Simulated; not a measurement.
One change: `[CH3][SnH]([OH])[OH]` becomes `C=[N][SnH]([CH3])[OH]`.

PBE0-D4/def2-TZVP geometries, multiplicity 1. Each molecule was computed in one conformer, which needn't be the lowest.

Elements past krypton have def2 core potentials.

```csv
property,`[CH3][SnH]([OH])[OH]`
HOMO energy (PBE/def2-TZVPP) / eV,-6.60
HOMO energy (B3LYP/def2-TZVPP) / eV,-7.96
HOMO–LUMO gap (PBE0/def2-TZVPP) / eV,8.05
LUMO energy (ωB97M-V/def2-TZVPP) / eV,1.49
LUMO energy (PBE/def2-TZVPP) / eV,-1.11
HOMO energy (PBE0/def2-TZVPP) / eV,-8.21
```

Task: Give the same properties after the change, and the shifts. (An estimate is asked.)

Result: the program gave:
```json
{"property": "HOMO energy (PBE/def2-TZVPP) / eV", "`C=[N][SnH]([CH3])[OH]`": "-5.34", "shift": "1.26"}
{"property": "HOMO energy (B3LYP/def2-TZVPP) / eV", "`C=[N][SnH]([CH3])[OH]`": "-6.46", "shift": "1.50"}
{"property": "HOMO–LUMO gap (PBE0/def2-TZVPP) / eV", "`C=[N][SnH]([CH3])[OH]`": "6.19", "shift": "-1.86"}
{"property": "LUMO energy (ωB97M-V/def2-TZVPP) / eV", "`C=[N][SnH]([CH3])[OH]`": "1.47", "shift": "-0.02"}
{"property": "LUMO energy (PBE/def2-TZVPP) / eV", "`C=[N][SnH]([CH3])[OH]`": "-1.61", "shift": "-0.50"}
{"property": "HOMO energy (PBE0/def2-TZVPP) / eV", "`C=[N][SnH]([CH3])[OH]`": "-6.66", "shift": "1.55"}
```

With PBE0 the HOMO rises by 1.55 eV and the LUMO falls by 0.32 eV, so the gap narrows by about 1.87 eV. PBE moves the HOMO by 1.26 eV and ωB97M-V by 1.62 eV.

B3LYP here is the variant with VWN-RPA as its local correlation; programs differ in this.

Positive LUMOs are unbound, so they and the gaps depend on the basis.

Wall times of runs on species here (10 to 12 atoms): PBE0-D4/def2-TZVPP single point (2 runs), 2.2 to 6 s each; B97M-V/def2-TZVPP single point, 7.5 s; wB97M-V/def2-TZVPP single point (2 runs), 8.5 to 19 s each; PBE0-D4/def2-TZVP relaxation (2 runs), 83 s to 1.7 min each; PBE0-D4/def2-TZVP vibrational analysis, 1.7 min. They ran on 4 threads of AMD EPYC (where recorded). Some hosts were shared, and the program was a development build.
